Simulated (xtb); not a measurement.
Someone meant to run xtb with GFN2-xTB on Cl₄Hf, charge -1, doublet, geometry from GFN2-xTB (such geometries of metal compounds can be far from the true shape) (the multiplicity is a formal guess), atoms displaced at random by about 0.06 Å a coordinate.

xtb was given this input:
```
$ xtb mol.xyz --gfn 2 --chrg -1 --uhf 1 --ohess --iterations 3 --json

# file mol.xyz
5

Hf    -0.05438368     0.01601427    -0.00338187
Cl     1.84857060    -0.63065132    -1.35473291
Cl     0.68335993     0.59703846     2.05569130
Cl    -1.02668948     1.87828536    -0.83275117
Cl    -1.37486922    -1.71535340     0.05724113
```

The log (banner, timings and long lists left out):

```
          :  Broyden damping             0.4000000          :
          :  net charge                         -1          :
          :  unpaired electrons                  1          :
          ...................................................

 iter      E             dE          RMSdq      gap      omega  full diag
   1    -16.5350234 -0.165350E+02  0.242E+01    0.04       0.0  T
   2    -18.1872899 -0.165227E+01  0.177E+01    0.02       1.0  T
   3    -19.7981956 -0.161091E+01  0.974E+00    0.03       1.0  T

   *** convergence criteria cannot be satisfied within 3 iterations ***

         #    Occupation            Energy/Eh            Energy/eV
      -------------------------------------------------------------
         1        2.0000           -0.9303712             -25.3167
       ...           ...                  ...                  ...
        11        2.0000           -0.2826244              -7.6906
        12        2.0000           -0.2817836              -7.6677
        13        2.0000           -0.2816718              -7.6647
        14        2.0000           -0.2800444              -7.6204
        15        2.0000           -0.2790676              -7.5938
        16        2.0000           -0.2787426              -7.5850
ERROR STOP

Error termination. Backtrace:
        17        0.6247           -0.0894797              -2.4349 (HOMO)
        18        0.3753           -0.0885118              -2.4085 (LUMO)
        19        0.0000           -0.0769103              -2.0928
        20                         -0.0674114              -1.8344
        21                         -0.0669119              -1.8208
        22                          0.1367436               3.7210
       ...                                ...                  ...
        45                          1.0657920              29.0017
      -------------------------------------------------------------
                  HL-Gap            0.0009678 Eh            0.0263 eV
             Fermi-level           -0.1365534 Eh           -3.7158 eV

########################################################################
[ERROR] Program stopped due to fatal error
-3- Single point calculation terminated
-2- xtb_calculator_singlepoint: Electronic structure method terminated
-1- scf: Self consistent charge iterator did not converge
########################################################################

abnormal termination of xtb
```

**Question.** Why isn't this the intended calculation, and what should change?

**Answer.** --iterations 3 is too few SCF cycles. The run doesn't converge: `-1- scf: Self consistent charge iterator did not converge`. Mend: leave the default.
```diff
-$ xtb mol.xyz --gfn 2 --chrg -1 --uhf 1 --ohess --iterations 3 --json
+$ xtb mol.xyz --gfn 2 --chrg -1 --uhf 1 --ohess --json
```
The mended run converges to -20.15809 Eh.
